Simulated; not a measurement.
Sn4+, configuration [Ar] 3d10 4s1 4p6 4d10 5d1 (not the ground configuration).

Calculated with a radial shooting solver on a logarithmic mesh with Libxc functionals: scalar-relativistic Kohn-Sham, r2SCAN, spin-unpolarised, spherical densities, finite nucleus; meta-GGA in the generalised Kohn-Sham scheme; Fermi nuclear charge, rms radius 4.6519 fm.

Energy parts (hartree):
part                        energy
total                  -6168.55980
kinetic                 6440.36823
electron-nucleus      -14823.89112
Hartree                 2378.26482
exchange-correlation    -163.30172

Orbitals (lengths in bohr, moments of r in powers of bohr; r(max) is where P^2 peaks; r(90%) holds 90 % of the orbital's charge):
orbital  occ.  eigenvalue (hartree)   r(max)      <r>  r(90%)
1s          2             -1070.401  0.01878  0.02906  0.0522
2s          2             -163.9698   0.1060   0.1255   0.194
2p          6             -147.3083  0.08496   0.1096   0.178
3s          2             -33.57777   0.3071   0.3385   0.498
3p          6             -28.09240   0.3006   0.3370   0.506
3d         10             -19.66458   0.2515   0.3144   0.495
4s          1              -7.05597   0.7445   0.8136    1.17
4p          6              -5.37365   0.7850   0.8739    1.28
4d         10              -2.89435   0.8698    1.030    1.57
4f          0              -0.77536    2.101    2.474    4.02
5s          0              -1.85175    1.802    1.977    2.83
5p          0              -1.45633    2.062    2.276    3.27
5d          1              -0.94834    2.737    2.998    4.29
6d          0              -0.50176    5.554    5.505    7.76

The highest occupied level is 5d at -25.806 eV. The configuration is held as typed, so some empty levels lie below it. The density falls to 0.001 e/bohr^3 at r = 4.01 bohr. Summed over all electrons, <r^2> = 30.72 bohr^2, which gives a Langevin (diamagnetic) susceptibility term of -24.3 x 10^-6 cm^3/mol. The electron density at the nucleus is 1.96e+05 e/bohr^3 (large components only).

Time and hardware: the calculation behind this took 0.15 s of wall time on one thread (processor not recorded).
